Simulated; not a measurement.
**Molecular dynamics, step by step**

CBF3O (SMILES [C-]#[O+].FB(F)F), closed shell, PBE0-D4/def2-SVP. Settings (timestep in fs, temperature in K; T counts 12 degrees of freedom):

```yaml
hamiltonian: {xc: pbe0, dispersion: d4}
md: {n_steps: 40, timestep: 0.25, temperature: 500, ensemble: nvt_nose_hoover, seed: 942, initial_velocities: maxwell_boltzmann}
```

Start (the SMILES describes the start alone):

C1  (-0.337, -0.219, -2.821)
O2  (-0.203, -0.133, -1.708)
F3  (-0.773, -0.841, 1.315)
B4  (0.134, 0.087, 1.125)
F5  (-0.219, 1.350, 1.079)
F6  (1.398, -0.244, 1.010)
(Å)

```
step  time (fs)  potential energy less the start (meV)  kinetic energy (meV)  T (K)
   0       0.00                                    0.0                 258.5    500
   2       0.50                                    1.5                 257.0    497
   4       1.00                                    6.0                 252.5    488
   6       1.50                                   13.3                 245.2    474
   8       2.00                                   22.8                 235.7    456
  10       2.50                                   34.1                 224.4    434
  12       3.00                                   46.4                 212.1    410
  14       3.50                                   59.0                 199.5    386
  16       4.00                                   71.2                 187.4    362
  18       4.50                                   82.2                 176.5    341
  20       5.00                                   91.4                 167.2    323
  22       5.50                                   98.4                 160.2    310
  24       6.00                                  103.1                 155.6    301
  26       6.50                                  105.4                 153.3    296
  28       7.00                                  105.5                 153.2    296
  30       7.50                                  103.9                 154.9    300
  32       8.00                                  101.0                 157.7    305
  34       8.50                                   97.7                 161.1    311
  36       9.00                                   94.6                 164.2    318
  38       9.50                                   92.3                 166.5    322
  40      10.00                                   91.5                 167.4    324
```

Step 18, positions (Å) and forces (eV/Å):

```csv
atom,x,y,z,Fx,Fy,Fz
C1,-0.344,-0.201,-2.815,0.023,0.015,0.183
O2,-0.190,-0.132,-1.697,-0.014,-0.018,-0.137
F3,-0.788,-0.819,1.325,0.223,-0.633,0.175
B4,0.169,0.052,1.145,-2.326,1.985,-0.377
F5,-0.234,1.326,1.053,0.553,-0.687,0.162
F6,1.402,-0.235,1.001,1.541,-0.661,-0.005
```

Step 22, positions (Å) and forces (eV/Å):

```
atom       x       y       z      Fx      Fy      Fz
  C1  -0.345  -0.197  -2.813   0.059   0.029   0.433
  O2  -0.187  -0.132  -1.694  -0.050  -0.033  -0.389
  F3  -0.792  -0.814   1.328   0.244  -0.751   0.213
  B4   0.172   0.048   1.148  -2.428   2.097  -0.461
  F5  -0.236   1.320   1.048   0.597  -0.630   0.187
  F6   1.404  -0.234   0.998   1.578  -0.711   0.018
```

Step 36, positions (Å) and forces (eV/Å):

| atom | x | y | z | Fx | Fy | Fz |
| --- | --- | --- | --- | --- | --- | --- |
| C1 | -0.350 | -0.182 | -2.806 | 0.091 | 0.030 | 0.591 |
| O2 | -0.177 | -0.132 | -1.687 | -0.085 | -0.036 | -0.554 |
| F3 | -0.802 | -0.802 | 1.338 | 0.235 | -1.050 | 0.322 |
| B4 | 0.167 | 0.048 | 1.157 | -1.238 | 1.397 | -0.767 |
| F5 | -0.243 | 1.297 | 1.029 | 0.469 | 0.212 | 0.183 |
| F6 | 1.419 | -0.232 | 0.991 | 0.529 | -0.554 | 0.224 |

Last step (40):

```
atom    x (Å)    y (Å)    z (Å)
  C1  -0.3514  -0.1782  -2.8030
  O2  -0.1742  -0.1318  -1.6861
  F3  -0.8049  -0.8001   1.3409
  B4   0.1621   0.0512   1.1584
  F5  -0.2442   1.2902   1.0245
  F6   1.4239  -0.2318   0.9896
```

The run took about 22 s on 4 CPU threads of an Intel Xeon Platinum 8488C (shared host).
